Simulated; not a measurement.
Basis sets compared for Ti(C5H4Cl)Cl3 (C5H4Cl4Ti). Total charge 0; singlet. Geometry r2SCAN-D4/def2-SVP. The program on 4 threads of Intel Xeon on a shared host; times are rough, and most runs start from earlier orbitals.

Cartesian coordinates in Å:
```
Ti -0.927 -0.695 -0.457
C 0.513 -0.012 1.310
Cl 0.353 -0.744 2.852
C -0.193 1.138 0.867
C 0.191 1.371 -0.476
C 1.131 0.371 -0.853
C 1.334 -0.491 0.252
H -0.923 1.696 1.451
H -0.206 2.150 -1.127
H 1.576 0.254 -1.842
H 1.961 -1.380 0.290
Cl -0.557 -2.863 -0.235
Cl -1.398 -0.433 -2.602
Cl -2.854 -0.361 0.571
```

The 6-31G sets use Cartesian d functions. B3LYP takes the VWN-RPA correlation.

Binding counts from free atoms (Ti triplet, C triplet, Cl doublet, H doublet) in the same basis, without a counterpoise term.

```csv
level,functions,energy (Eh),HOMO (eV),LUMO (eV),binding per atom (eV),wall time
PBE-D4/def2-SVP,193,-2881.4274,-6.47,-3.76,4.85,9.5 s
B3LYP-D4/6-31G,134,-2883.2895,-7.66,-3.45,4.37,11 s
PBE0-D4/def2-SVP,193,-2881.5959,-7.68,-3.03,4.67,16 s
```

(1) Estimate the rows for PBE-D4/def2-TZVP (with forces), B3LYP-D4/def2-TZVP, PBE0-D4/def2-TZVP.

Results:

(1) 
```
                         level  functions  energy (Eh)  HOMO (eV)  LUMO (eV)  binding per atom (eV)  wall time
PBE-D4/def2-TZVP (with forces)        372   -2882.3819      -6.60      -3.86                      –       23 s
            B3LYP-D4/def2-TZVP        372   -2883.6611      -7.48      -3.23                   4.51       42 s
             PBE0-D4/def2-TZVP        372   -2882.5436      -7.72      -3.02                   4.63       41 s
```
